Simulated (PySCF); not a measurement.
Species: C6H10FO (doublet state).
Z-matrix (Å and degrees, GFN2-xTB geometry), rows numbered from 1:
```
C 
O   1  1.4164
C   2  1.3672  1  114.80
F   3  1.3951  2  109.75  1   -68.18
C   3  1.5319  2  109.51  1   172.44
C   5  1.4824  3  115.50  2   -76.40
C   6  1.4815  5   94.17  3  -117.01
C   7  1.5417  6   88.26  5    -0.34
H   1  1.0959  2  110.73  3   -59.51
H   1  1.0872  2  106.05  3  -178.70
H   1  1.0935  2  111.04  3    62.14
H   3  1.1061  2  112.52  1    47.61
H   5  1.0961  3  106.09  2    53.60
H   6  1.0696  5  132.19  3    57.94
H   7  1.0946  6  115.39  5  -117.33
H   7  1.0953  6  115.58  5   116.82
H   8  1.0872  5  113.82  3     0.18
H   8  1.0863  5  114.01  3  -125.83
```

The hyperfine couplings belong to this conformer and change with its torsions.

Identity: `CO[C@H](F)[C@@H]1[CH]CC1` [radical].

Level of theory: PySCF 2.14.0, UKS B3LYP, pcH-1 on C F H O, non-relativistic, mean-field spin-orbit, GIAO. One conformer (not necessarily the lowest) at the GFN2-xTB geometry, without solvent, vibrations or thermal averaging. Couplings are sensitive to structure, and on GFN2-xTB geometries they can be far from those on DFT ones. No stability test was run, so a lower SCF solution isn't excluded.

Break the g tensor into its mass correction, gauge correction and orbital-Zeeman/spin–orbit terms.

```json
{"Δg (ppm)": "relativistic mass correction", "1": "-142", "2": "-142", "3": "-142"}
{"Δg (ppm)": "gauge correction", "1": "6", "2": "26", "3": "31"}
{"Δg (ppm)": "orbital Zeeman/spin–orbit", "1": "68", "2": "577", "3": "750"}
{"Δg (ppm)": "total", "1": "-68", "2": "460", "3": "639"}
```

So g = 2.00225, 2.00278, 2.00296 and g_iso = 2.00266; the tensor is rhombic: the two nearest values differ by 25 % of g3 − g1. Axes: g2 points within 8° of the C6–C7 bond and g3 points within 6° of the C5–C6 bond.

What effective moment and Curie constant follow for a powder?

With the mean of g² = 4.0107 and S(S+1) = 0.75: μ_eff = √(⟨g²⟩S(S+1)) = 1.734 μB and χT = 0.12505·⟨g²⟩·S(S+1) = 0.376 cm³ K/mol (cgs; spin-Hamiltonian part alone).

At 34.001 GHz, how far is the centre of the isotropic spectrum from where a free electron (g = 2.002319) resonates?

B = hν/(g μB) with μB/h = 13.99624 MHz/mT gives 1213.24 mT for the free electron and 1213.03 mT at g_iso, 0.21 mT lower.

In a frozen sample, at which fields do the three g values resonate at 9.5, 34, 94 and 263 GHz (hyperfine left aside), and which band first spreads them over more than twice a line width of 0.5 mT?

| band | GHz | B(g3) mT | B(g2) mT | B(g1) mT | spread mT |
| --- | --- | --- | --- | --- | --- |
| X | 9.5 | 338.88 | 338.91 | 339.00 | 0.12 |
| Q | 34.0 | 1212.82 | 1212.93 | 1213.25 | 0.43 |
| W | 94.0 | 3353.08 | 3353.38 | 3354.27 | 1.18 |
| J | 263.0 | 9381.50 | 9382.34 | 9384.81 | 3.31 |

The spread grows in proportion to the frequency. W band is the first where it exceeds 1.0 mT.

The Mulliken spin populations are largest on C6 (+1.01), C7 (-0.09) and C5 (-0.08). C6 is the only atom above +0.15. The positive populations add up to 1.21 and the negative ones to -0.21, together 2S = 1. The angles at C6 add up to 359.8°, so it is planar; its axial dipolar tensor and the negative coupling of its proton fit spin in a p orbital normal to that plane.

The HOMO–LUMO gaps are 6.71 eV among the α and 6.42 eV among the β orbitals.

Timing: the PySCF run behind this (18 atoms in its input) took 1.9 min of wall time on one thread (processor not recorded).
